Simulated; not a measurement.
Values are calculated unless marked as measured or tabulated.
Species: Sc I. Configuration: [Ar] 3d1.5 4s1.5 (fractional occupations, a model configuration). Code: a radial shooting solver on a logarithmic mesh with Libxc functionals. Model: scalar-relativistic Kohn-Sham, RPBE, spin-unpolarised, spherical densities, finite nucleus; Fermi nuclear charge, rms radius 3.5459 fm.

Unscreened Slater integrals over Kohn-Sham orbitals (cm^-1).

| integral | value |
|---|---|
| F0(3d,3d) | 101150 |
| F2(3d,3d) | 43003 |
| F4(3d,3d) | 26119 |
| F0(3d,4s) | 61427 |
| G2(3d,4s) | 13591 |
| F0(3d,3p) | 126410 |
| F2(3d,3p) | 54828 |
| G1(3d,3p) | 67434 |
| G3(3d,3p) | 39857 |
| F0(3d,3s) | 130110 |
| G2(3d,3s) | 49409 |
| F0(4s,4s) | 51062 |
| F0(4s,3p) | 66230 |
| G1(4s,3p) | 3611.8 |
| F0(4s,3s) | 66628 |
| G0(4s,3s) | 2440.0 |
| F0(3p,3p) | 168880 |
| F2(3p,3p) | 84662 |
| F0(3p,3s) | 175700 |
| G1(3p,3s) | 116660 |
| F0(3s,3s) | 183400 |

Derived for the open shells (J is the average intra-shell exchange parameter used in DFT+U). 3d: Racah B = F2/49 - 5 F4/441 = 581.5 cm^-1, C = 35 F4/441 = 2073 cm^-1, C/B = 3.56, F4/F2 = 0.607, J = (F2 + F4)/14 = 4937 cm^-1.

Time and hardware: the run behind this needed 0.11 s of wall time on one thread (processor not recorded).
